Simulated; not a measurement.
Start from `CO[SiH](Br)OC` and change one atom or group to get `C#C[SiH](OC)OC`.

PBE0-D4/def2-TZVP geometries, multiplicity 1. Each molecule was computed in one conformer, which needn't be the lowest.

Scalar relativity is left out up to krypton.

```json
{"property": "HOMO–LUMO gap (B3LYP/def2-TZVPP) / eV", "`CO[SiH](Br)OC`": "8.68"}
{"property": "HOMO–LUMO gap (ωB97M-V/def2-TZVPP) / eV", "`CO[SiH](Br)OC`": "13.08"}
{"property": "HOMO energy (PBE0/def2-TZVPP) / eV", "`CO[SiH](Br)OC`": "-8.41"}
{"property": "LUMO energy (PBE/def2-TZVPP) / eV", "`CO[SiH](Br)OC`": "-0.09"}
{"property": "size of the dipole moment (ωB97M-V/def2-TZVPP) / D", "`CO[SiH](Br)OC`": "1.05"}
{"property": "HOMO energy (PBE/def2-TZVPP) / eV", "`CO[SiH](Br)OC`": "-7.00"}
```

Problem. What does the change do to each property? (Estimate.)

Solution. The calculation gave: 
| property | `C#C[SiH](OC)OC` | shift |
| --- | --- | --- |
| HOMO–LUMO gap (B3LYP/def2-TZVPP) / eV | 7.64 | -1.04 |
| HOMO–LUMO gap (ωB97M-V/def2-TZVPP) / eV | 12.44 | -0.64 |
| HOMO energy (PBE0/def2-TZVPP) / eV | -8.30 | 0.11 |
| LUMO energy (PBE/def2-TZVPP) / eV | -1.15 | -1.06 |
| size of the dipole moment (ωB97M-V/def2-TZVPP) / D | 2.02 | 0.97 |
| HOMO energy (PBE/def2-TZVPP) / eV | -6.77 | 0.23 |

With PBE0 the HOMO rises by 0.11 eV and the LUMO falls by 0.96 eV, so the gap narrows by about 1.07 eV. PBE moves the HOMO by 0.23 eV and ωB97M-V by 0.04 eV. Dipoles are sizes alone; their direction can turn.

B3LYP here is the variant with VWN-RPA as its local correlation; programs differ in this.

Spin–orbit coupling is left out; it splits and shifts lone-pair levels of the heavy atoms by tenths of an eV.

Positive LUMOs are unbound, so they and the gaps depend on the basis.

Wall-clock times of runs on species here (13 to 15 atoms): PBE0-D4/def2-TZVPP single point (2 runs), 3.6 to 4.7 s each; wB97M-V/def2-TZVPP single point (2 runs), 4.5 to 9 s each; PBE0-D4/def2-TZVP relaxation (2 runs), 25 to 49 s each. They ran on one NVIDIA H100 GPU, with 2 threads of AMD EPYC 7R13. The hosts and some GPUs were shared, and the program was a development build.
